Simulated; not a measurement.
All-electron atom: the calcium ion Ca16+ in [He] 2s2 (the NIST ground configuration).

Method: non-relativistic Kohn-Sham, LDA (Slater exchange, VWN5 correlation), spin-polarised, spherical densities, point nucleus; computed with a radial shooting solver on a logarithmic mesh with Libxc functionals.

Energy parts (hartree):
part                      energy
total                 -467.84189
kinetic                467.53648
electron-nucleus      -966.67040
Hartree                 45.49701
exchange-correlation   -14.20498

Orbitals (lengths in bohr, moments of r in powers of bohr; r(max) is where P^2 peaks; r(90%) holds 90 % of the orbital's charge):
| orbital | occ. | eigenvalue (hartree) | r(90%) | r(max) | <r^2> | <1/r> |
|---|---|---|---|---|---|---|
| 1s | 2 | -175.0480 | 0.137 | 0.05080 | 0.007931 | 19.59 |
| 2s | 2 | -38.44104 | 0.496 | 0.2799 | 0.1233 | 4.576 |
| 2p | 0 | -36.96947 | 0.448 | 0.2208 | 0.09345 | 4.520 |
| 3s | 0 | -15.98412 | 1.09 | 0.7257 | 0.6526 | 1.957 |
| 3d | 0 | -15.15324 | 0.928 | 0.5233 | 0.4322 | 1.908 |

The highest occupied level is 2s at -1046.0 eV. The electron density at the nucleus is 5412 e/bohr^3.

Run time: the run behind this took 0.53 s on one thread (processor not recorded).
